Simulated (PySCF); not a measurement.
## Dipole moment and polarisability of 2-furaldehyde

2-furaldehyde, C5H4O2.
Structure used (GFN2-xTB), in Å, numbered top down from 1:
```xyz
11
C5H4O2 angstrom
O     -2.720    0.963    0.311
C     -2.053   -0.022    0.107
C     -0.609   -0.047    0.022
C      0.327    0.960    0.143
C      1.582    0.353   -0.029
C      1.328   -0.975   -0.243
O      0.021   -1.225   -0.214
H     -2.511   -1.020   -0.034
H      0.114    1.992    0.331
H      2.541    0.828    0.001
H      1.985   -1.804   -0.420
```

Level: CAM-B3LYP/def2-SVPD (PySCF), static field, nuclei fixed, core orbitals frozen in the response. The polarisability tensor in these axes (au):

```
x   91.63 -6.59 -4.05
y   -6.59 63.97  4.71
z   -4.05  4.71 39.52
```

Question: Give the principal values, the mean and the anisotropy Δα = √{½[(α1 − α2)² + (α2 − α3)² + (α1 − α3)²]}.

Answer: Principal values 38.49, 63.05 and 93.59 au; mean 65.04 au = 9.64 Å³ = 10.72 × 10⁻⁴⁰ C²·m²/J; Δα = 47.81 au (74 % of the mean).

Question: What is the dipole moment, and where does it point?

Answer: (3.49, -1.40, -0.43) D, 3.78 D in size, pointing from the negative to the positive side. Measured along this direction, the outermost atoms are O1 at the negative end and H11 at the positive end.

Question: Give the principal axes and the span of the nuclei along them.

Answer: Largest value along (0.97, -0.23, -0.09), where the nuclei span 5.26 Å; middle along (0.24, 0.96, 0.15), 3.58 Å; least along (0.05, -0.17, 0.98), 0.01 Å. The response follows the extents in order.

Question: What are the principal values of the traceless quadrupole moment, Θ = ½Σq(3rr − r²1), about the centre of nuclear charge?

Answer: -6.44, -0.99, 7.43 D·Å. The values depend on the origin, since the dipole doesn't vanish. The electronic extent ⟨r²⟩ about the same centre is 687 bohr², a root-mean-square distance of 1.96 Å for the 50 electrons.

Question: In a dilute gas of rigid molecules at 273 K, how does the orientational term μ²/3kT compare with the electronic polarisability?

Answer: In Gaussian units μ²/3kT = 126.59 Å³ against 9.64 Å³, a ratio of 13.13; the Debye molar polarisation (4π/3)N_A(α + μ²/3kT) is 343.6 cm³/mol, leaving out the vibrational part.

Question: Estimate the molar refractivity from the static electronic polarisability.

Answer: Lorentz–Lorenz: R = (4π/3)N_A α = 2.5225 cm³/(mol·Å³) × 9.64 Å³ = 24.3 cm³/mol, in the limit of long wavelengths.

Question: Rayleigh depolarisation ratio (linearly polarised light, static tensor)?

Answer: ρ = 3Δα²/(45ᾱ² + 4Δα²) = 6857.2/(190368 + 9142.9) = 0.0344.

The structure is a single GFN2-xTB conformer in the gas phase; no vibrational or solvent corrections.

The TDDFT CAM-B3LYP/def2-SVPD run behind this (11 atoms in its input) needed 26 s of wall time on one thread (processor not recorded).
